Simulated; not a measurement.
Values are calculated unless marked as measured or tabulated.
Ni4+, configuration [Ar] 3d6. Level of theory: scalar-relativistic Kohn-Sham, PBE, spin-polarised, spherical densities, finite nucleus; open shells are filled with parallel spins first; Fermi nuclear charge, rms radius 3.7757 fm (a radial shooting solver on a logarithmic mesh with Libxc functionals).

Radial electron density D(r) = 4 pi r^2 rho(r):

```
   r/bohr * D(r) (the largest magnitude, 37.8, reaches the edge; | marks zero)
 0.006531 |        *
 0.008437 |            *
  0.01099 |                  *
  0.01419 |                         *
  0.01848 |                                  *
  0.02387 |                                         *
  0.03108 |                                               *
  0.04015 |                                                *
  0.05186 |                                             *
  0.06753 |                                        *
  0.08724 |                                      *
   0.1136 |                                            *
   0.1467 |                                                     *
   0.1895 |                                                      *
   0.2468 |                                          *
   0.3188 |                           *
   0.4151 |                      *
   0.5363 |                           *
   0.6927 |                           *
    0.902 |                  *
    1.165 |        *
    1.517 |  *
     1.96 |*
    2.552 *
    3.297 *
    4.258 *
```

D(r) has 3 maxima, at r = 0.0377, 0.171, 0.619 bohr, and minima at 0.0812, 0.396 bohr, inside which lie 2.10, 10.75 electrons.

Cost: the calculation behind this needed 0.27 s (wall time) on one thread (processor not recorded).
